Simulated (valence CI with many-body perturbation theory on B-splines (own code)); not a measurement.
# Sg23+: E2, M1 decay

Computed by relativistic CI+MBPT: five valence electrons over a frozen Dirac-Fock core [Xe] 4f14 5d10, a basis of 7 s, 7 p, 7 d, 7 f, 4 g, 2 h functions for each j, with the one-electron correlation potential Σ1 (screened to all orders), the two-electron term Σ2, the three-electron term Σ3, Breit, model QED; selected single and double excitations, second order for the rest (own B-spline code, finite nucleus).

No measured spectrum was set against this ion. As an estimate, terms of the open shell hold to a few per cent of their energy, and close levels can change places; configurations with another count of f electrons can be misplaced by thousands of cm⁻¹. Core correlation moves these levels by up to 14000 cm⁻¹, and in measured spectra 5 to 20 % of such shifts remained as error; rates that hang on mixing are uncertain with them. Among the levels kept, up to 380 cm⁻¹ of a level comes from second order outside the variational space, and about a tenth of that is noise between levels of different J, which matters for small intervals. The start configuration was taken from a lighter ion of the sequence.

Lines 1 to 50 of 118 in falling wavelength, among levels below 145180 cm⁻¹, chosen from the decays that carry over 1 % of a level's rate. Wavelengths and rates use the calculated energies, so an error of 2000 cm⁻¹ moves a line at 837.7 nm by 17 % and its rate by three times that or more. Electric multipoles are in the length gauge, E1 and E2 with the static RPA response of the core. Weak lines are less certain than strong ones. Lines between different terms over intervals too small for the method are left out, as are lines whose strength nearly cancels. The highest levels of a list are the least certain.

Levels are named by their leading jj configuration (3d3/2^4 stands for four electrons in 3d with j = 3/2), which in mixed levels can hold well under half, so a name can repeat and another be missing. Letters in brackets count levels of one name in rising energy.

| λ vac (nm) | Upper | Lower | Type | A (s⁻¹) | Branch % |
| --- | --- | --- | --- | --- | --- |
| 1100 | (5f5/2^2 5f7/2 6s^2) J=7/2 [a] | (5f5/2^2 5f7/2 6s^2) J=9/2 [a] | M1 | 1.05e+01 | 4.0 |
| 837.7 | (5f5/2^2 5f7/2 6s^2) J=15/2 | (5f5/2^2 5f7/2 6s^2) J=13/2 | M1 | 2.08e+01 | 100.0 |
| 805.1 | (5f5/2 5f7/2^2 6s^2) J=1/2 | (5f5/2 5f7/2^2 6s^2) J=3/2 [a] | M1 | 1.39e+01 | 1.1 |
| 767.3 | (5f5/2 5f7/2^2 6s^2) J=15/2 | (5f5/2 5f7/2^2 6s^2) J=13/2 [a] | M1 | 1.58e+01 | 1.3 |
| 758.8 | (5f5/2^3 5f7/2 6s) J=13/2 | (5f5/2^3 5f7/2 6s) J=11/2 [a] | M1 | 1.40e+02 | 1.8 |
| 753.6 | (5f5/2^2 5f7/2 6s^2) J=9/2 [a] | (5f5/2^2 5f7/2 6s^2) J=11/2 [a] | M1 | 1.73e+01 | 1.6 |
| 705.4 | (5f5/2^2 5f7/2 6s^2) J=9/2 [b] | (5f5/2^2 5f7/2 6s^2) J=7/2 [b] | M1 | 5.09e+01 | 24.6 |
| 704.7 | (5f5/2^3 6s^2) J=5/2 | (5f5/2^3 6s^2) J=3/2 | M1 | 4.69e+00 | 93.6 |
| 552.9 | (5f5/2 5f7/2^2 6s^2) J=13/2 [b] | (5f5/2 5f7/2^2 6s^2) J=11/2 [a] | M1 | 8.77e+00 | 1.0 |
| 538.1 | (5f5/2^2 5f7/2 6s^2) J=1/2 | (5f5/2^2 5f7/2 6s^2) J=3/2 [a] | M1 | 3.72e+01 | 4.2 |
| 536.8 | (5f5/2^2 5f7/2 6s^2) J=3/2 [b] | (5f5/2^2 5f7/2 6s^2) J=3/2 [a] | M1 | 6.14e+01 | 14.3 |
| 533.0 | (5f5/2^2 5f7/2 6s^2) J=3/2 [b] | (5f5/2^2 5f7/2 6s^2) J=5/2 [a] | M1 | 1.75e+01 | 4.1 |
| 531.1 | (5f5/2^2 5f7/2 6s^2) J=5/2 [b] | (5f5/2^2 5f7/2 6s^2) J=5/2 [a] | M1 | 1.51e+01 | 1.5 |
| 526.3 | (5f5/2 5f7/2^2 6s^2) J=11/2 [b] | (5f5/2 5f7/2^2 6s^2) J=9/2 [a] | M1 | 5.74e+01 | 5.0 |
| 522.4 | (5f5/2^2 5f7/2 6s^2) J=13/2 | (5f5/2^2 5f7/2 6s^2) J=11/2 [a] | M1 | 1.62e+02 | 99.9 |
| 486.5 | (5f5/2^2 5f7/2 6s^2) J=11/2 [b] | (5f5/2^2 5f7/2 6s^2) J=13/2 | M1 | 1.46e+01 | 9.2 |
| 479.0 | (5f5/2^2 5f7/2 6s^2) J=5/2 [a] | (5f5/2^3 6s^2) J=5/2 | M1 | 4.38e+01 | 5.4 |
| 476.0 | (5f5/2^2 5f7/2 6s^2) J=3/2 [a] | (5f5/2^3 6s^2) J=5/2 | M1 | 2.21e+01 | 3.1 |
| 431.7 | (5f5/2^2 5f7/2 6s^2) J=7/2 [a] | (5f5/2^3 6s^2) J=5/2 | M1 | 8.71e+00 | 3.3 |
| 429.3 | (5f5/2^3 5f7/2 6s) J=11/2 [a] | (5f5/2^4 6s) J=9/2 | M1 | 8.25e+02 | 17.4 |
| 423.2 | (5f5/2 5f7/2^2 6s^2) J=17/2 | (5f5/2 5f7/2^2 6s^2) J=15/2 | M1 | 8.08e+01 | 10.7 |
| 407.5 | (5f5/2 5f7/2^2 6s^2) J=11/2 [a] | (5f5/2^2 5f7/2 6s^2) J=11/2 [b] | M1 | 4.64e+01 | 3.3 |
| 378.4 | (5f5/2^2 5f7/2 6s^2) J=11/2 [b] | (5f5/2^2 5f7/2 6s^2) J=9/2 [a] | M1 | 5.21e+01 | 33.0 |
| 373.6 | (5f5/2 5f7/2^2 6s^2) J=3/2 [a] | (5f5/2^2 5f7/2 6s^2) J=5/2 [b] | M1 | 1.07e+02 | 4.9 |
| 356.7 | (5f5/2 5f7/2^2 6s^2) J=7/2 [b] | (5f5/2 5f7/2^2 6s^2) J=9/2 [b] | M1 | 5.26e+01 | 3.2 |
| 346.3 | (5f5/2 5f7/2^2 6s^2) J=7/2 [b] | (5f5/2^2 5f7/2 6s^2) J=7/2 [c] | M1 | 1.35e+02 | 8.3 |
| 346.0 | (5f5/2 5f7/2^2 6s^2) J=9/2 [a] | (5f5/2^2 5f7/2 6s^2) J=7/2 [b] | M1 | 5.80e+01 | 2.4 |
| 339.9 | (5f5/2^2 5f7/2 6s^2) J=7/2 [c] | (5f5/2^2 5f7/2 6s^2) J=9/2 [b] | M1 | 3.10e+01 | 4.3 |
| 334.7 | (5f5/2 5f7/2^2 6s^2) J=13/2 [a] | (5f5/2^2 5f7/2 6s^2) J=13/2 | M1 | 2.16e+02 | 8.1 |
| 330.5 | (5f5/2 5f7/2^2 6s^2) J=9/2 [b] | (5f5/2^2 5f7/2 6s^2) J=9/2 [b] | M1 | 3.48e+02 | 19.7 |
| 322.8 | (5f5/2 5f7/2^2 6s^2) J=15/2 | (5f5/2^2 5f7/2 6s^2) J=15/2 | M1 | 4.76e+02 | 38.2 |
| 318.2 | (5f5/2 5f7/2^2 6s^2) J=7/2 [a] | (5f5/2^2 5f7/2 6s^2) J=7/2 [b] | M1 | 8.43e+01 | 4.1 |
| 318.1 | (5f5/2^2 5f7/2 6s^2) J=7/2 [b] | (5f5/2^3 6s^2) J=5/2 | M1 | 8.89e+02 | 96.2 |
| 317.0 | (5f5/2^2 5f7/2 6s^2) J=9/2 [b] | (5f5/2^2 5f7/2 6s^2) J=9/2 [a] | M1 | 1.04e+02 | 50.3 |
| 300.3 | (5f5/2 5f7/2^2 6s^2) J=13/2 [b] | (5f5/2 5f7/2^2 6s^2) J=13/2 [a] | M1 | 5.97e+01 | 7.1 |
| 296.5 | (5f5/2 5f7/2^2 6s^2) J=11/2 [b] | (5f5/2^2 5f7/2 6s^2) J=9/2 [b] | M1 | 1.88e+02 | 16.5 |
| 293.5 | (5f5/2 5f7/2^2 6s^2) J=5/2 [a] | (5f5/2^2 5f7/2 6s^2) J=3/2 [b] | M1 | 1.56e+02 | 10.5 |
| 285.1 | (5f5/2^2 5f7/2 6s^2) J=5/2 [a] | (5f5/2^3 6s^2) J=3/2 | M1 | 7.66e+02 | 94.5 |
| 284.1 | (5f5/2^2 5f7/2 6s^2) J=3/2 [a] | (5f5/2^3 6s^2) J=3/2 | M1 | 6.96e+02 | 96.9 |
| 283.1 | (5f5/2^2 5f7/2 6s^2) J=7/2 [c] | (5f5/2^2 5f7/2 6s^2) J=5/2 [b] | M1 | 4.60e+02 | 64.3 |
| 278.1 | (5f5/2^3 6s^2) J=5/2 | (5f5/2^3 6s^2) J=9/2 | E2 | 3.17e-01 | 6.3 |
| 272.2 | (5f5/2 5f7/2^2 6s^2) J=9/2 [c] | (5f5/2 5f7/2^2 6s^2) J=11/2 [a] | M1 | 8.53e+01 | 4.4 |
| 272.1 | (5f5/2^2 5f7/2 6s^2) J=11/2 [a] | (5f5/2^3 6s^2) J=9/2 | M1 | 1.59e+03 | 100.0 |
| 269.0 | (5f5/2 5f7/2^2 6s^2) J=9/2 [a] | (5f5/2^2 5f7/2 6s^2) J=7/2 [a] | M1 | 5.38e+02 | 22.6 |
| 257.5 | (5f5/2 5f7/2^2 6s^2) J=11/2 [b] | (5f5/2^2 5f7/2 6s^2) J=11/2 [b] | M1 | 7.03e+02 | 61.8 |
| 257.0 | (5f5/2 5f7/2^2 6s^2) J=9/2 [c] | (5f5/2 5f7/2^2 6s^2) J=7/2 [a] | M1 | 5.79e+02 | 29.6 |
| 254.7 | (5f5/2 5f7/2^2 6s^2) J=1/2 | (5f5/2^2 5f7/2 6s^2) J=3/2 [b] | M1 | 9.77e+02 | 74.6 |
| 254.5 | (5f5/2 5f7/2^2 6s^2) J=1/2 | (5f5/2^2 5f7/2 6s^2) J=1/2 | M1 | 1.31e+02 | 10.0 |
| 252.7 | (5f7/2^3 6s^2) J=15/2 | (5f5/2 5f7/2^2 6s^2) J=15/2 | M1 | 7.86e+02 | 26.7 |
| 252.3 | (5f5/2^2 5f7/2 6s^2) J=3/2 [b] | (5f5/2^3 6s^2) J=5/2 | M1 | 3.17e+02 | 73.9 |

Run time: the calculation behind this took 27 min on one thread of Arm Neoverse V1. The host was shared with other jobs, which can slow a run.
